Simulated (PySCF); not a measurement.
Delta-SCF ions had no search for a lower state. 

Z-matrix (Å, degrees):
```
C
C 1 1.3894
C 2 1.3943 1 128.73
H 3 1.0933 2 115.79 1 -180.00
H 2 1.0953 1 114.69 3 180.00
C 3 1.3977 4 115.79 2 -180.00
H 6 1.0949 3 115.01 4 0.00
C 6 1.3952 7 114.99 3 180.00
H 8 1.0935 6 115.68 7 0.00
C 8 1.3975 9 115.68 6 180.00
C 10 1.3893 8 129.06 9 180.00
H 10 1.0956 11 115.06 1 180.00
C 1 1.4053 2 126.25 5 0.00
C 13 1.4037 1 109.69 2 -180.00
H 14 1.0899 13 124.62 1 -180.00
C 14 1.3997 15 126.46 13 -180.00
H 16 1.0895 14 126.12 15 0.00
Cl 13 1.7196 14 125.23 15 0.00
```
Charge 0, multiplicity 1.

Q: Give the vertical ionisation energy (Delta-SCF), vertical electron affinity (Delta-SCF) and S1 oscillator strength at the level M06-2X/def2-TZVP // PBE0-D3(BJ)/def2-SVP (PySCF).

A: 
```json
{
  "vertical ionisation energy (Delta-SCF)": "7.49 eV",
  "vertical electron affinity (Delta-SCF)": "0.86 eV",
  "S1 oscillator strength": "0.014"
}
```
